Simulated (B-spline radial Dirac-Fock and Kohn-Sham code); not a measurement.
## What relativity does to the binding energies of Fm⁵⁹⁺

System: fermium as Fm⁵⁹⁺, configuration [Kr] 4d5.

Both columns are ΔSCF binding energies of the configuration average from a B-spline atomic structure program: non-relativistic Hartree-Fock with a point nucleus, and Dirac-Fock with a finite nucleus and the Coulomb interaction alone, averaged over the two j levels with weights 2j+1.

```csv
shell,Hartree-Fock (eV),Dirac-Fock (eV),shift (eV),shift (%)
1s,123444.5,146305.0,+22860.53,+18.52
2s,24655.3,31110.6,+6455.27,+26.18
2p,23998.2,26273.5,+2275.37,+9.48
3s,8755.0,10518.1,+1763.09,+20.14
3p,8440.1,9149.2,+709.05,+8.40
3d,7866.2,7877.4,+11.22,+0.14
4s,4234.0,4853.2,+619.14,+14.62
4p,4078.8,4342.5,+263.61,+6.46
4d,3821.4,3851.5,+30.12,+0.79
```

Relativity binds 1s, 2s, 2p, 3s, 3p, 3d, 4s, 4p, 4d more strongly, among those listed most of all 2s in relative terms.

Values without a named source are computed, but for edge energies of neutral atoms, which are taken from tables.
